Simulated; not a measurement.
Excited configurations of Es I: one electron is placed in a higher orbital outside [Rn] 5f11 7s1. The ground configuration is [Rn] 5f11 7s2. Calculated with a radial shooting solver on a logarithmic mesh with Libxc functionals: scalar-relativistic Kohn-Sham, r2SCAN, spin-polarised, spherical densities, finite nucleus; open shells are filled with parallel spins first (spin-orbit coupling, left out, can overturn this in heavy ions); meta-GGA in the generalised Kohn-Sham scheme; Fermi nuclear charge, rms radius 5.85 fm (estimated from 0.836 A^(1/3) + 0.57 fm). Excitation = E - E(ground); binding = E(ion) - E, where the ion is the core of charge +1; n* = 1/sqrt(2 binding) in atomic units, and the quantum defect is n - n*.

| outer orbital | excitation (eV) | binding (eV) | n* | eigenvalue (eV) | <r> (bohr) |
|---|---|---|---|---|---|
| 6d | 2.623 | 3.505 | 1.970 | -0.923 | 3.987 |
| 7p | 2.516 | 3.612 | 1.941 | -1.967 | 5.513 |
| 7d | 4.770 | 1.358 | 3.165 | -0.689 | 12.53 |

The Delta-SCF ionisation energy is 6.128 eV (NIST Atomic Spectra Database: 6.368 eV, measured). Self-interaction in the functional shifts the binding energies and quantum defects, so they are the method's values and not measured ones. Open shells are spherical and high-spin; term and fine-structure splittings are not resolved. Spin-orbit splitting is averaged out at the scalar-relativistic level.

Cost: 5 timed runs behind this took 0.42 to 1.4 s of wall time each (median 0.46 s), on one thread (processor not recorded).
